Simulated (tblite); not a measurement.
Input of a run (GFN2-xTB geometry optimisation, gas phase (tblite 0.8.0)), started from a force field or distance geometry:
```
{"job": {"kind": "relax", "xc": "GFN2-xTB", "basis": "xTB"}, "charge": 0, "multiplicity": 1}
C      3.814800     0.012600    -0.011600
O      2.386300     0.079400     0.220100
C      1.525400    -0.891700    -0.219100
O      1.869900    -1.896600    -0.893100
C      0.115800    -0.691100     0.106800
C     -1.055900    -0.518800     0.344700
C     -2.484200    -0.292100     0.627100
Si    -3.094300     1.131500    -0.435200
Cl    -4.034600     0.330700    -2.105200
H      3.999600    -0.466600    -1.001600
H      4.187400     1.075200     0.003500
H      4.291000    -0.541800     0.815600
H     -3.103300    -1.190900     0.422700
H     -2.548100    -0.066100     1.711000
H     -3.980900     2.047500     0.303800
H     -1.896200     1.887600    -0.859400
```

Output (eV, eV/Å):
```
step      E/eV     max force
  0    -779.83161    3.503
  1    -779.95394    3.507
  2    -780.06539    1.296
  3    -780.09340    1.609
  4    -780.14204    0.589
  5    -780.16645    0.401
  6    -780.18522    0.398
  7    -780.19908    0.358
  8    -780.21292    0.306
  9    -780.22323    0.280
 10    -780.22918    0.173
 11    -780.23267    0.162
 12    -780.23556    0.158
 13    -780.23865    0.147
 14    -780.24140    0.129
 15    -780.24298    0.080
 16    -780.24370    0.053
 17    -780.24417    0.060
 18    -780.24466    0.066
 19    -780.24516    0.061
 20    -780.24552    0.040
 21    -780.24573    0.044
 22    -780.24589    0.041
 23    -780.24605    0.033
 24    -780.24622    0.029
 25    -780.24636    0.036
 26    -780.24651    0.042
 27    -780.24673    0.045
 28    -780.24707    0.055
 29    -780.24752    0.059
 30    -780.24800    0.057
 31    -780.24841    0.054
 32    -780.24874    0.046
 33    -780.24903    0.040
 34    -780.24931    0.048
 35    -780.24956    0.046
 36    -780.24983    0.050
 37    -780.25016    0.051
 38    -780.25052    0.051
 39    -780.25085    0.052
 40    -780.25117    0.048
 41    -780.25153    0.049
 42    -780.25193    0.051
 43    -780.25230    0.043
 44    -780.25258    0.036
 45    -780.25283    0.039
 46    -780.25308    0.038
 47    -780.25329    0.046
 48    -780.25350    0.049
 49    -780.25373    0.048
 50    -780.25406    0.063
 51    -780.25456    0.074
 52    -780.25525    0.074
 53    -780.25611    0.074
 54    -780.25713    0.082
 55    -780.25834    0.086
 56    -780.25965    0.085
 57    -780.26079    0.085
 58    -780.26053    0.134
 59    -780.26198    0.067
 60    -780.26242    0.055
 61    -780.26325    0.058
 62    -780.26383    0.070
 63    -780.26441    0.071
 64    -780.26492    0.050
 65    -780.26524    0.039
 66    -780.26544    0.029
 67    -780.26560    0.033
 68    -780.26573    0.035
 69    -780.26589    0.045
 70    -780.26612    0.058
 71    -780.26665    0.088
 72    -780.26736    0.085
 73    -780.26820    0.079
 74    -780.26911    0.074
 75    -780.27012    0.085
 76    -780.27094    0.118
 77    -780.27214    0.096
 78    -780.27338    0.074
 79    -780.27460    0.059
 80    -780.27512    0.079
 81    -780.27572    0.068
 82    -780.27643    0.063
 83    -780.27719    0.070
 84    -780.27774    0.051
 85    -780.27795    0.034
 86    -780.27807    0.027
 87    -780.27817    0.026
 88    -780.27827    0.021
 89    -780.27835    0.021
 90    -780.27841    0.020
 91    -780.27847    0.016
 92    -780.27853    0.015
 93    -780.27859    0.019
 94    -780.27864    0.017
 95    -780.27869    0.017
 96    -780.27873    0.015
 97    -780.27876    0.014
 98    -780.27878    0.011
 99    -780.27880    0.011
100    -780.27883    0.012
101    -780.27885    0.011
102    -780.27887    0.013
103    -780.27890    0.023
104    -780.27895    0.030
105    -780.27902    0.031
106    -780.27908    0.030
107    -780.27909    0.072
108    -780.27912    0.012
109    -780.27914    0.011
110    -780.27917    0.019
111    -780.27921    0.018
112    -780.27927    0.024
113    -780.27931    0.021
114    -780.27934    0.010
```

**Question.** Summarise the run.

**Answer.** The energy falls by 10.3 kcal/mol over 114 L-BFGS steps, the largest force on an atom goes from 3.50 to 0.010 eV/Å, and the atoms move by 0.476 Å rms after alignment. The bond that changes most is Si8–Cl9 (chlorine-bound silicon to silicon-bound chlorine), which shortens by 0.071 Å. Bonds longer at the end by more than 0.005 Å: 1 of 15; shorter: 13. Among the angles that change most is C1–O2–C3, from 122.4° to 116.1°. Among the dihedrals that turn most is C6–C7–Si8–H15, from -138° to 178°. The energy rose by more than 1e-5 eV at step 58. The first step brought 27 % of the lowering.

**Question.** What are the final bond lengths?

**Answer.** C1–O2 1.418 Å, O2–C3 1.345 Å, C3=O4 1.205 Å, C3–C5 1.434 Å, C5≡C6 1.205 Å, C6–C7 1.433 Å, C7–Si8 1.922 Å, Si8–Cl9 2.006 Å, C1–H10 1.092 Å, C1–H11 1.088 Å, C1–H12 1.093 Å, C7–H13 1.092 Å, C7–H14 1.091 Å, Si8–H15 1.462 Å, Si8–H16 1.459 Å. Numbering counts from 1 in the input's order; the species is `COC(=O)C#CC[SiH2]Cl`.

Its lowest GFN2-xTB frequency is 15 cm⁻¹, too small to tell a flat minimum from a shallow saddle. The numbers are those of one conformer. 3 starts were optimised and ended at 0.00, 0.02 and 0.03 kcal/mol (GFN2-xTB); the lowest of these is shown.

All values are computed, not measured.

Wall time of the runs with 16 atoms in the input: GFN2-xTB harmonic vibrations run, 1.1 s; GFN2-xTB geometry optimisation, 1.7 s. They ran on one thread of Arm Neoverse N1. Each time covers all that its run computed. The hosts were shared with other jobs, which can slow a run.
